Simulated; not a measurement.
The numbers below are computed, except where a source is named.
The promethium ion Pm33+, 28 electrons, occupied as [Ne] 3s2 3p5 3d10 4p1 (not the ground configuration).

Code: a radial shooting solver on a logarithmic mesh with Libxc functionals. Model: Dirac Kohn-Sham, LDA (Slater exchange, Perdew-Wang correlation), spin-unpolarised, spherical densities, finite nucleus; open shells fill j = l - 1/2 first; Fermi nuclear charge, rms radius 4.962 fm.

Energy parts (hartree):
| part | energy |
|---|---|
| total | -9364.2756 |
| kinetic | 10163.3754 |
| electron-nucleus | -21450.8941 |
| Hartree | 2098.2513 |
| exchange-correlation | -175.0082 |

Orbitals (lengths in bohr, moments of r in powers of bohr; <r^-3> diverges for s and p1/2; r(max) is where P^2 peaks; r(90%) holds 90 % of the orbital's charge):
orbital	occ.	eigenvalue (hartree)	r(90%)	<r^-3>	<r^2>	r(max)	small-component weight
1s1/2	2	-1701.047	0.0419	-	0.0007325	0.01480	5.12e-02
2s1/2	2	-316.5825	0.153	-	0.01145	0.08390	1.13e-02
2p1/2	2	-302.8364	0.135	-	0.008337	0.06358	1.13e-02
2p3/2	4	-282.1304	0.144	8460	0.009568	0.06910	1.06e-02
3s1/2	2	-103.3614	0.373	-	0.07405	0.2360	3.68e-03
3p1/2	2	-97.52831	0.364	-	0.06873	0.2225	3.63e-03
3p3/2	3	-93.13428	0.380	1854	0.07517	0.2339	3.43e-03
3d3/2	4	-83.15967	0.349	311.8	0.05931	0.1853	3.31e-03
3d5/2	6	-82.18285	0.354	280.7	0.06107	0.1885	3.25e-03
4s1/2	0	-49.52554	0.722	-	0.2940	0.5049	1.60e-03
4p1/2	1	-47.12224	0.727	-	0.2938	0.5020	1.55e-03
4p3/2	0	-45.69584	0.749	612.0	0.3126	0.5197	1.50e-03
4d3/2	0	-41.78856	0.748	100.7	0.3031	0.5033	1.40e-03
4d5/2	0	-41.47386	0.754	90.48	0.3084	0.5083	1.39e-03

The highest occupied level is 4p1/2 at -1282.3 eV. The configuration is held as typed, so some empty levels lie below it. The density falls to 0.001 e/bohr^3 at r = 1.11 bohr. The electron density at the nucleus is 4.886e+05 e/bohr^3.

Run on one thread of a shared host, so times are rough (Arm Neoverse V2): 0.08 s of CPU time, 0.08 s wall, 15 iterations on 2189 mesh points.
